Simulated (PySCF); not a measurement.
## InAt and its ions

PBE; PySCF, scalar-relativistic core potentials, basis sets In def2-SVP with ECP28, At def2-SVP with ECP60. Neutral (UKS): singlet (closed shell), Re = 2.895 Å, ωe = 149 cm⁻¹, De = 3.53 eV, HOMO -5.71 eV, LUMO -2.58 eV.

InAt⁺ (UKS): doublet (π ↑), Re = 3.380 Å, ωe = 77.4 cm⁻¹. The energies at the minima are -452.72196 hartree for InAt and -452.41065 for InAt⁺.

(1) Work out the adiabatic ionisation energy, without and with harmonic zero-point energies (1 hartree = 27.2114 eV, 1 eV = 8065.5 cm⁻¹), and the change of the bond length.

These are scalar-relativistic numbers at best; spin–orbit coupling would shift them, the dissociation energy most. Counting both spins, an empty level lies below a filled one in some of these solutions, because spin and occupation are held. States were picked by a PBE0 search and need not be the measured ground states.

## Answers

(1) At PBE: 0.31131 hartree = 8.471 eV between the minima; the zero-point term (77.4 − 149.0)/2 cm⁻¹ = -0.004 eV makes it 8.467 eV. Re changes by +48.5 pm against the neutral. Minus the HOMO energy is 5.71 eV, -2.76 eV from the value between the minima; self-interaction puts the Kohn–Sham level too high, less so with exact exchange. The electron leaves a π orbital, and the ion is left as a loose complex of an ion and an atom.
